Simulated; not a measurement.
All-electron atom: Po+ in [Hg] 6p3. Calculated with a radial shooting solver on a logarithmic mesh with Libxc functionals: scalar-relativistic Kohn-Sham, PBE, spin-unpolarised, spherical densities, finite nucleus; Fermi nuclear charge, rms radius 5.5628 fm.

Normalised radial functions P(r) = r R(r), r in bohr:

```
   r/bohr * 4f (the largest magnitude, 1.53, reaches the edge; | marks zero)
  0.00218 *
 0.003027 *
 0.004202 *
 0.005786 *
 0.008032 *
  0.01106 *
  0.01536 *
  0.02132 *
  0.02936 *
  0.04075 |*
  0.05612 |  *
   0.0779 |     *
   0.1081 |             *
   0.1489 |                          *
   0.2067 |                                          *
   0.2847 |                                                      *
   0.3952 |                                                      *
   0.5487 |                                        *
   0.7556 |                      *
    1.049 |       *
    1.444 | *
    2.005 *
    2.784 *
    3.833 *
    5.321 *
    7.328 *
    10.17 *
    14.12 *
```

4f: eigenvalue -181.75 eV, 0 radial nodes, <r> = 0.429 bohr, 90 % of the charge inside 0.677 bohr.

Cost: the calculation behind this took 0.23 s (wall time) on one thread (processor not recorded).
